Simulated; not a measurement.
## Molecular dynamics of CH₆FNO₂Si

Input file:

```yaml
crystal:
  periodic: [false, false, false]
  atoms:
    - { symbol: Si, position_ang: [0.118706, -0.117153, 0.052736] }
    - { symbol: F, position_ang: [-0.099985, 0.085144, 1.674308] }
    - { symbol: "N", position_ang: [1.805985, 0.127826, -0.44956] }
    - { symbol: H, position_ang: [2.1704, -0.74755, -0.928507] }
    - { symbol: H, position_ang: [1.855162, 0.874755, -1.203031] }
    - { symbol: O, position_ang: [-0.83682, 1.080315, -0.751197] }
    - { symbol: H, position_ang: [-1.634885, 1.231901, -0.1001] }
    - { symbol: O, position_ang: [-0.193064, -1.787609, -0.330397] }
    - { symbol: C, position_ang: [-1.506073, -2.233606, 0.195407] }
    - { symbol: H, position_ang: [-1.637574, -2.053846, 1.296271] }
    - { symbol: H, position_ang: [-2.380759, -1.761694, -0.329139] }
    - { symbol: H, position_ang: [-1.573794, -3.335085, 0.025308] }
basis:
  gaussian: { orbitals: STO-3G }
hamiltonian:
  xc: blyp
md:
  timestep: 0.5
  n_steps: 166
  ensemble: nvt_nose_hoover
  temperature: 300.0
  initial_velocities: maxwell_boltzmann
  seed: 90707
```

Command:

```bash
$ dft run input.yaml --threads 1 --pin off --max-ram 2048MiB --backend cpu --events-out ev --progress --plain --runs-dir out
```

It starts from a relaxed structure.

Output, in part (one step line in 2, the closing report, with atoms numbered from 0):

```
md step     0: t =     0.00 fs  T =   300.0 K  F+E_penalty+E_count = -17089.58642428 eV  E_kin = 0.387780 eV  conserved = -17089.19864429 eV  (25 SCF iters)
md step     2: t =     1.00 fs  T =   286.6 K  F+E_penalty+E_count = -17089.56884535 eV  E_kin = 0.370492 eV  conserved = -17089.19835322 eV  (28 SCF iters)
md step     4: t =     2.00 fs  T =   259.9 K  F+E_penalty+E_count = -17089.53375196 eV  E_kin = 0.335954 eV  conserved = -17089.19780227 eV  (27 SCF iters)
md step     6: t =     3.00 fs  T =   243.0 K  F+E_penalty+E_count = -17089.51187927 eV  E_kin = 0.314080 eV  conserved = -17089.19781546 eV  (28 SCF iters)
md step     8: t =     4.00 fs  T =   236.2 K  F+E_penalty+E_count = -17089.50353159 eV  E_kin = 0.305361 eV  conserved = -17089.19820921 eV  (29 SCF iters)
md step    10: t =     5.00 fs  T =   223.9 K  F+E_penalty+E_count = -17089.48752788 eV  E_kin = 0.289372 eV  conserved = -17089.19822918 eV  (29 SCF iters)
md step    12: t =     6.00 fs  T =   204.4 K  F+E_penalty+E_count = -17089.46194840 eV  E_kin = 0.264201 eV  conserved = -17089.19786712 eV  (29 SCF iters)
md step    14: t =     7.00 fs  T =   193.0 K  F+E_penalty+E_count = -17089.44687176 eV  E_kin = 0.249416 eV  conserved = -17089.19763533 eV  (22 SCF iters)
md step    16: t =     8.00 fs  T =   199.5 K  F+E_penalty+E_count = -17089.45546963 eV  E_kin = 0.257879 eV  conserved = -17089.19784629 eV  (21 SCF iters)
md step    18: t =     9.00 fs  T =   214.5 K  F+E_penalty+E_count = -17089.47522023 eV  E_kin = 0.277266 eV  conserved = -17089.19830856 eV  (25 SCF iters)
md step    20: t =    10.00 fs  T =   217.9 K  F+E_penalty+E_count = -17089.47969253 eV  E_kin = 0.281705 eV  conserved = -17089.19846210 eV  (29 SCF iters)
md step    22: t =    11.00 fs  T =   203.8 K  F+E_penalty+E_count = -17089.46086368 eV  E_kin = 0.263403 eV  conserved = -17089.19806689 eV  (27 SCF iters)
md step    24: t =    12.00 fs  T =   188.6 K  F+E_penalty+E_count = -17089.44076928 eV  E_kin = 0.243775 eV  conserved = -17089.19773885 eV  (22 SCF iters)
md step    26: t =    13.00 fs  T =   186.0 K  F+E_penalty+E_count = -17089.43749280 eV  E_kin = 0.240411 eV  conserved = -17089.19797605 eV  (29 SCF iters)
md step    28: t =    14.00 fs  T =   186.8 K  F+E_penalty+E_count = -17089.43865688 eV  E_kin = 0.241440 eV  conserved = -17089.19827965 eV  (29 SCF iters)
md step    30: t =    15.00 fs  T =   178.0 K  F+E_penalty+E_count = -17089.42704652 eV  E_kin = 0.230120 eV  conserved = -17089.19817330 eV  (29 SCF iters)
md step    32: t =    16.00 fs  T =   163.6 K  F+E_penalty+E_count = -17089.40787129 eV  E_kin = 0.211440 eV  conserved = -17089.19786721 eV  (28 SCF iters)
md step    34: t =    17.00 fs  T =   156.6 K  F+E_penalty+E_count = -17089.39854240 eV  E_kin = 0.202405 eV  conserved = -17089.19776962 eV  (22 SCF iters)
md step    36: t =    18.00 fs  T =   161.3 K  F+E_penalty+E_count = -17089.40466526 eV  E_kin = 0.208489 eV  conserved = -17089.19802282 eV  (28 SCF iters)
md step    38: t =    19.00 fs  T =   166.5 K  F+E_penalty+E_count = -17089.41147411 eV  E_kin = 0.215204 eV  conserved = -17089.19835957 eV  (29 SCF iters)
md step    40: t =    20.00 fs  T =   158.0 K  F+E_penalty+E_count = -17089.40018858 eV  E_kin = 0.204220 eV  conserved = -17089.19831829 eV  (29 SCF iters)
md step    42: t =    21.00 fs  T =   138.0 K  F+E_penalty+E_count = -17089.37370150 eV  E_kin = 0.178380 eV  conserved = -17089.19792534 eV  (28 SCF iters)
md step    44: t =    22.00 fs  T =   122.8 K  F+E_penalty+E_count = -17089.35362531 eV  E_kin = 0.158669 eV  conserved = -17089.19780226 eV  (22 SCF iters)
md step    46: t =    23.00 fs  T =   117.8 K  F+E_penalty+E_count = -17089.34722488 eV  E_kin = 0.152267 eV  conserved = -17089.19804590 eV  (23 SCF iters)
md step    48: t =    24.00 fs  T =   113.7 K  F+E_penalty+E_count = -17089.34174879 eV  E_kin = 0.146958 eV  conserved = -17089.19813170 eV  (22 SCF iters)
md step    50: t =    25.00 fs  T =   106.4 K  F+E_penalty+E_count = -17089.33183107 eV  E_kin = 0.137488 eV  conserved = -17089.19794200 eV  (22 SCF iters)
md step    52: t =    26.00 fs  T =   103.5 K  F+E_penalty+E_count = -17089.32772031 eV  E_kin = 0.133812 eV  conserved = -17089.19777056 eV  (22 SCF iters)
md step    54: t =    27.00 fs  T =   112.6 K  F+E_penalty+E_count = -17089.33919443 eV  E_kin = 0.145502 eV  conserved = -17089.19784336 eV  (22 SCF iters)
md step    56: t =    28.00 fs  T =   130.0 K  F+E_penalty+E_count = -17089.36170624 eV  E_kin = 0.168077 eV  conserved = -17089.19812794 eV  (23 SCF iters)
md step    58: t =    29.00 fs  T =   143.3 K  F+E_penalty+E_count = -17089.37868090 eV  E_kin = 0.185276 eV  conserved = -17089.19831808 eV  (25 SCF iters)
md step    60: t =    30.00 fs  T =   144.4 K  F+E_penalty+E_count = -17089.37951123 eV  E_kin = 0.186711 eV  conserved = -17089.19817041 eV  (29 SCF iters)
md step    62: t =    31.00 fs  T =   139.3 K  F+E_penalty+E_count = -17089.37216439 eV  E_kin = 0.180038 eV  conserved = -17089.19796494 eV  (23 SCF iters)
md step    64: t =    32.00 fs  T =   136.2 K  F+E_penalty+E_count = -17089.36774897 eV  E_kin = 0.176019 eV  conserved = -17089.19804417 eV  (22 SCF iters)
md step    66: t =    33.00 fs  T =   132.5 K  F+E_penalty+E_count = -17089.36263348 eV  E_kin = 0.171271 eV  conserved = -17089.19816189 eV  (22 SCF iters)
md step    68: t =    34.00 fs  T =   123.5 K  F+E_penalty+E_count = -17089.35046478 eV  E_kin = 0.159686 eV  conserved = -17089.19806063 eV  (22 SCF iters)
md step    70: t =    35.00 fs  T =   113.3 K  F+E_penalty+E_count = -17089.33660835 eV  E_kin = 0.146479 eV  conserved = -17089.19787494 eV  (22 SCF iters)
md step    72: t =    36.00 fs  T =   109.9 K  F+E_penalty+E_count = -17089.33168064 eV  E_kin = 0.142060 eV  conserved = -17089.19781993 eV  (22 SCF iters)
md step    74: t =    37.00 fs  T =   115.7 K  F+E_penalty+E_count = -17089.33879036 eV  E_kin = 0.149507 eV  conserved = -17089.19796337 eV  (23 SCF iters)
md step    76: t =    38.00 fs  T =   124.4 K  F+E_penalty+E_count = -17089.34967974 eV  E_kin = 0.160757 eV  conserved = -17089.19813635 eV  (29 SCF iters)
md step    78: t =    39.00 fs  T =   128.9 K  F+E_penalty+E_count = -17089.35490748 eV  E_kin = 0.166612 eV  conserved = -17089.19809405 eV  (29 SCF iters)
md step    80: t =    40.00 fs  T =   131.0 K  F+E_penalty+E_count = -17089.35680180 eV  E_kin = 0.169266 eV  conserved = -17089.19795377 eV  (23 SCF iters)
md step    82: t =    41.00 fs  T =   135.8 K  F+E_penalty+E_count = -17089.36254747 eV  E_kin = 0.175589 eV  conserved = -17089.19803390 eV  (22 SCF iters)
md step    84: t =    42.00 fs  T =   140.5 K  F+E_penalty+E_count = -17089.36797235 eV  E_kin = 0.181567 eV  conserved = -17089.19818513 eV  (21 SCF iters)
md step    86: t =    43.00 fs  T =   138.5 K  F+E_penalty+E_count = -17089.36462511 eV  E_kin = 0.178984 eV  conserved = -17089.19815494 eV  (22 SCF iters)
md step    88: t =    44.00 fs  T =   130.5 K  F+E_penalty+E_count = -17089.35351273 eV  E_kin = 0.168734 eV  conserved = -17089.19801984 eV  (22 SCF iters)
md step    90: t =    45.00 fs  T =   122.6 K  F+E_penalty+E_count = -17089.34239367 eV  E_kin = 0.158432 eV  conserved = -17089.19790516 eV  (22 SCF iters)
md step    92: t =    46.00 fs  T =   119.7 K  F+E_penalty+E_count = -17089.33794294 eV  E_kin = 0.154670 eV  conserved = -17089.19790860 eV  (21 SCF iters)
md step    94: t =    47.00 fs  T =   121.6 K  F+E_penalty+E_count = -17089.33985447 eV  E_kin = 0.157180 eV  conserved = -17089.19802094 eV  (22 SCF iters)
md step    96: t =    48.00 fs  T =   123.8 K  F+E_penalty+E_count = -17089.34198795 eV  E_kin = 0.160013 eV  conserved = -17089.19806796 eV  (22 SCF iters)
md step    98: t =    49.00 fs  T =   124.3 K  F+E_penalty+E_count = -17089.34177662 eV  E_kin = 0.160644 eV  conserved = -17089.19800035 eV  (22 SCF iters)
md step   100: t =    50.00 fs  T =   125.6 K  F+E_penalty+E_count = -17089.34262611 eV  E_kin = 0.162306 eV  conserved = -17089.19798900 eV  (22 SCF iters)
md step   102: t =    51.00 fs  T =   128.3 K  F+E_penalty+E_count = -17089.34533018 eV  E_kin = 0.165787 eV  conserved = -17089.19804658 eV  (25 SCF iters)
md step   104: t =    52.00 fs  T =   129.9 K  F+E_penalty+E_count = -17089.34658619 eV  E_kin = 0.167870 eV  conserved = -17089.19809274 eV  (22 SCF iters)
md step   106: t =    53.00 fs  T =   127.8 K  F+E_penalty+E_count = -17089.34304411 eV  E_kin = 0.165200 eV  conserved = -17089.19811337 eV  (22 SCF iters)
md step   108: t =    54.00 fs  T =   121.2 K  F+E_penalty+E_count = -17089.33353267 eV  E_kin = 0.156667 eV  conserved = -17089.19801793 eV  (23 SCF iters)
md step   110: t =    55.00 fs  T =   114.1 K  F+E_penalty+E_count = -17089.32331168 eV  E_kin = 0.147435 eV  conserved = -17089.19788085 eV  (22 SCF iters)
md step   112: t =    56.00 fs  T =   112.0 K  F+E_penalty+E_count = -17089.31978168 eV  E_kin = 0.144737 eV  conserved = -17089.19788506 eV  (22 SCF iters)
md step   114: t =    57.00 fs  T =   114.9 K  F+E_penalty+E_count = -17089.32280800 eV  E_kin = 0.148516 eV  conserved = -17089.19799399 eV  (22 SCF iters)
md step   116: t =    58.00 fs  T =   118.3 K  F+E_penalty+E_count = -17089.32633433 eV  E_kin = 0.152900 eV  conserved = -17089.19804386 eV  (23 SCF iters)
md step   118: t =    59.00 fs  T =   119.8 K  F+E_penalty+E_count = -17089.32723904 eV  E_kin = 0.154794 eV  conserved = -17089.19800238 eV  (23 SCF iters)
md step   120: t =    60.00 fs  T =   121.1 K  F+E_penalty+E_count = -17089.32791948 eV  E_kin = 0.156535 eV  conserved = -17089.19791923 eV  (23 SCF iters)
md step   122: t =    61.00 fs  T =   125.8 K  F+E_penalty+E_count = -17089.33293620 eV  E_kin = 0.162562 eV  conserved = -17089.19792982 eV  (23 SCF iters)
md step   124: t =    62.00 fs  T =   132.5 K  F+E_penalty+E_count = -17089.34077254 eV  E_kin = 0.171296 eV  conserved = -17089.19812332 eV  (26 SCF iters)
md step   126: t =    63.00 fs  T =   133.2 K  F+E_penalty+E_count = -17089.34060956 eV  E_kin = 0.172207 eV  conserved = -17089.19819768 eV  (29 SCF iters)
md step   128: t =    64.00 fs  T =   124.8 K  F+E_penalty+E_count = -17089.32840049 eV  E_kin = 0.161339 eV  conserved = -17089.19798963 eV  (23 SCF iters)
md step   130: t =    65.00 fs  T =   115.9 K  F+E_penalty+E_count = -17089.31563251 eV  E_kin = 0.149845 eV  conserved = -17089.19778525 eV  (23 SCF iters)
md step   132: t =    66.00 fs  T =   115.6 K  F+E_penalty+E_count = -17089.31420135 eV  E_kin = 0.149430 eV  conserved = -17089.19781257 eV  (23 SCF iters)
md step   134: t =    67.00 fs  T =   123.1 K  F+E_penalty+E_count = -17089.32295293 eV  E_kin = 0.159113 eV  conserved = -17089.19798022 eV  (23 SCF iters)
md step   136: t =    68.00 fs  T =   131.1 K  F+E_penalty+E_count = -17089.33223750 eV  E_kin = 0.169509 eV  conserved = -17089.19806375 eV  (23 SCF iters)
md step   138: t =    69.00 fs  T =   136.0 K  F+E_penalty+E_count = -17089.33708417 eV  E_kin = 0.175740 eV  conserved = -17089.19795203 eV  (22 SCF iters)
md step   140: t =    70.00 fs  T =   142.1 K  F+E_penalty+E_count = -17089.34352367 eV  E_kin = 0.183656 eV  conserved = -17089.19781481 eV  (22 SCF iters)
md step   142: t =    71.00 fs  T =   154.5 K  F+E_penalty+E_count = -17089.35832824 eV  E_kin = 0.199766 eV  conserved = -17089.19795609 eV  (27 SCF iters)
md step   144: t =    72.00 fs  T =   167.1 K  F+E_penalty+E_count = -17089.37323799 eV  E_kin = 0.216008 eV  conserved = -17089.19821808 eV  (28 SCF iters)
md step   146: t =    73.00 fs  T =   168.8 K  F+E_penalty+E_count = -17089.37365548 eV  E_kin = 0.218137 eV  conserved = -17089.19819189 eV  (28 SCF iters)
md step   148: t =    74.00 fs  T =   159.9 K  F+E_penalty+E_count = -17089.36034459 eV  E_kin = 0.206736 eV  conserved = -17089.19794212 eV  (28 SCF iters)
md step   150: t =    75.00 fs  T =   151.0 K  F+E_penalty+E_count = -17089.34701021 eV  E_kin = 0.195125 eV  conserved = -17089.19779708 eV  (28 SCF iters)
md step   152: t =    76.00 fs  T =   148.3 K  F+E_penalty+E_count = -17089.34207075 eV  E_kin = 0.191648 eV  conserved = -17089.19786732 eV  (28 SCF iters)
md step   154: t =    77.00 fs  T =   148.9 K  F+E_penalty+E_count = -17089.34149888 eV  E_kin = 0.192474 eV  conserved = -17089.19801021 eV  (28 SCF iters)
md step   156: t =    78.00 fs  T =   146.6 K  F+E_penalty+E_count = -17089.33699248 eV  E_kin = 0.189507 eV  conserved = -17089.19801874 eV  (28 SCF iters)
md step   158: t =    79.00 fs  T =   141.4 K  F+E_penalty+E_count = -17089.32851130 eV  E_kin = 0.182748 eV  conserved = -17089.19781545 eV  (29 SCF iters)
md step   160: t =    80.00 fs  T =   142.1 K  F+E_penalty+E_count = -17089.32783136 eV  E_kin = 0.183716 eV  conserved = -17089.19766755 eV  (23 SCF iters)
md step   162: t =    81.00 fs  T =   154.6 K  F+E_penalty+E_count = -17089.34263178 eV  E_kin = 0.199877 eV  conserved = -17089.19788994 eV  (23 SCF iters)
md step   164: t =    82.00 fs  T =   169.5 K  F+E_penalty+E_count = -17089.36038705 eV  E_kin = 0.219092 eV  conserved = -17089.19818102 eV  (29 SCF iters)
md step   166: t =    83.00 fs  T =   174.0 K  F+E_penalty+E_count = -17089.36435094 eV  E_kin = 0.224968 eV  conserved = -17089.19813790 eV  (26 SCF iters)
Total energy: -17089.36462114 eV, -628.0225662395 hartree
Atom 0 at     0.124365    -0.119465     0.097181 Å, force    -0.933339     0.456826     0.411982 eV/Å
Atom 1 at    -0.149539     0.167206     1.718566 Å, force     0.287066    -0.336498    -0.486954 eV/Å
Atom 2 at     1.769081     0.083433    -0.592410 Å, force    -0.007561    -0.255292    -0.139864 eV/Å
Atom 3 at     1.896000    -0.899211    -1.017566 Å, force     0.425112     0.271319    -0.217392 eV/Å
Atom 4 at     1.575630     0.693123    -1.466330 Å, force     0.250328    -0.296095     0.248357 eV/Å
Atom 5 at    -0.767424     1.153655    -0.675814 Å, force    -0.621400     0.021912     0.451572 eV/Å
Atom 6 at    -1.490903     1.424659     0.047836 Å, force     0.471389    -0.214733    -0.478027 eV/Å
Atom 7 at    -0.174367    -1.788628    -0.302537 Å, force     0.113155     0.129461    -0.166618 eV/Å
Atom 8 at    -1.490326    -2.356124     0.095164 Å, force     0.330965     0.639981     0.552644 eV/Å
Atom 9 at    -2.033790    -1.702314     0.826512 Å, force    -0.237959    -0.101278    -0.123066 eV/Å
Atom 10 at    -2.155110    -2.546676    -0.789034 Å, force     0.076379    -0.000675     0.060077 eV/Å
Atom 11 at    -1.290024    -3.314465     0.627695 Å, force    -0.154135    -0.314928    -0.112711 eV/Å
Dipole moment:    -0.403266    -0.105107     0.009968 e Å
```

All steps were run. The conserved energy stayed within 0.085 meV per atom of its start (net change 0.042 meV per atom), so the integration is sound. The mean temperature of the second half is 55 % below the set value. A run of 0.083 ps of so small a system gives no equilibrium averages. Limits of this set-up: minimal basis.

The same pairs are bonded in the first frame and the last. Pairs count as bonded within 1.25 times the sum of covalent radii (0.12 Å more for H–H).

Last frame:

```xyz
12
Properties=species:S:1:pos:R:3
Si 0.124 -0.119 0.097
F -0.149 0.167 1.719
N 1.769 0.083 -0.592
H 1.896 -0.899 -1.018
H 1.576 0.693 -1.466
O -0.767 1.154 -0.676
H -1.491 1.425 0.048
O -0.174 -1.789 -0.302
C -1.490 -2.356 0.095
H -2.034 -1.702 0.827
H -2.155 -2.547 -0.789
H -1.290 -3.314 0.628
```

Time of the run: 6.2 min on 1 thread of Arm Neoverse V2, with other jobs on the host, peak memory 0.095 GiB.
